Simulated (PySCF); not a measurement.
The PySCF input:
```python
from pyscf import gto, scf, dft

mol = gto.Mole()
mol.atom = '''
    O     1.38862697   -0.50655432    0.02194566
    C     0.63163470    0.66843375   -0.19835464
    C    -0.80964679    0.23574802   -0.47099206
    O    -1.37630039   -0.40343259    0.64080028
    H     2.30215418   -0.26736004    0.20373679
    H     0.65745438    1.31370296    0.68995200
    H     1.01699273    1.22851647   -1.06037086
    H    -1.42832720    1.11028504   -0.68117583
    H    -0.82419363   -1.23036223   -2.39392822
    H    -0.76255508   -1.09967399    0.90702455
'''
mol.basis = 'sto-3g'
mol.verbose = 4
mol.build()

mf = dft.RKS(mol)
mf.xc = 'b3lyp'
mf.kernel()
mo_i, mo_e, stable_i, stable_e = mf.stability(internal=True, external=True, return_status=True, nroots=6, tol=1e-6)
print('internally stable:', stable_i, ' externally stable:', stable_e)
if not stable_e:
    umf = mf.to_uhf() if not hasattr(mf, 'xc') else mf.to_uks()
    umf.scf_summary = {}
    umf.kernel(umf.make_rdm1(mo_e, umf.mo_occ))
```

The molecule is ethylene glycol with one C–H bond (C3–H9) stretched to 2.2 times its length. The restricted solution is unstable towards a spin-unrestricted one, but the unrestricted run that follows falls back to it. The HOMO energy, charges and dipole moment below are those of this closed-shell state, which isn't the lowest one.

Task: What number of basis functions does B3LYP/STO-3G in PySCF give?

Result: 26

Task: Give the HOMO energy at the level B3LYP/STO-3G.

Result: -2.97 eV

Task: Predict the Mulliken (on the basis functions themselves) charges in atom order from B3LYP/STO-3G.

Result: O1 -0.29, C2 -0.06, C3 0.02, O4 -0.23, H5 0.20, H6 0.07, H7 0.08, H8 0.08, H9 -0.11, H10 0.24

Task: Give the dipole moment at the level B3LYP/STO-3G.

Result: 2.89 D

Task: Give the nuclear repulsion energy at the level B3LYP/STO-3G.

Result: 129.8979 Eh
